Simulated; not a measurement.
Born–Oppenheimer molecular dynamics of ClH3Sn (5 atoms, charge 0, multiplicity 1). It starts at the highest image of a converged band, a first-order saddle point between two minima.

Level of theory: RKS PBE/def2-TZVP.

```
ensemble                      : NVE (velocity Verlet)
time step                     : 0.5 fs
steps asked                   : 200
starting velocities drawn for : 100 K
seed                          : 2634
```

First frame:

```xyz
5
Properties=species:S:1:pos:R:3
Sn 0.254 0.000 -0.463
Cl 1.316 0.000 2.013
H 1.855 0.000 0.414
H -0.816 1.369 -0.347
H -0.816 -1.369 -0.347
```

What does the run give?

All steps were run.

* steps done: 200
* time covered: 100 fs
* mean temperature over the second half: 2345 K
* spread of the potential energy over the second half: 46.2 meV per atom
* mean potential energy of the second half above the start: -174.1 meV per atom

The conserved energy stayed within 0.15 meV per atom of its start (net change 0.049 meV per atom), so the integration is sound. The kinetic energy rose, since the run started high on the potential surface and went downhill. A run of 0.1 ps of so small a system gives no equilibrium averages. The orbitals stay closed-shell, which can raise the energy where a bond breaks towards radicals; this wasn't checked here.

What happens to the structure?

Between its relaxed ends the band would form Cl2–H3 and break Sn1–H3. These pairs go: Cl2–H3 1.69 → 3.04 Å, Sn1–H3 1.83 → 1.82 Å. In the last frame they stand as before the step (other bonds may differ from the relaxed reactants and products). It ends as one piece, ClH3Sn. Pairs count as bonded within 1.25 times the sum of covalent radii (0.12 Å more for H–H). Another seed would give other details.

How do temperature and energy run in time?


| time (fs) | T (K) | potential energy less start (eV) | conserved less start (meV/atom) |
| --- | --- | --- | --- |
| 0 | 100 | 0.000 | 0.00 |
| 8 | 61 | 0.015 | 0.01 |
| 16 | 43 | 0.022 | 0.02 |
| 24 | 273 | -0.067 | 0.04 |
| 32 | 1773 | -0.649 | 0.03 |
| 40 | 3208 | -1.206 | -0.10 |
| 48 | 2209 | -0.818 | -0.03 |
| 56 | 2260 | -0.838 | -0.01 |
| 64 | 2669 | -0.997 | -0.08 |
| 72 | 1476 | -0.533 | 0.04 |
| 80 | 2500 | -0.931 | -0.06 |
| 88 | 3437 | -1.295 | -0.13 |
| 96 | 1884 | -0.692 | -0.01 |

Time of the run: 4.2 min on 2 threads of Arm Neoverse V1, on a shared host, peak memory 0.16 GiB.
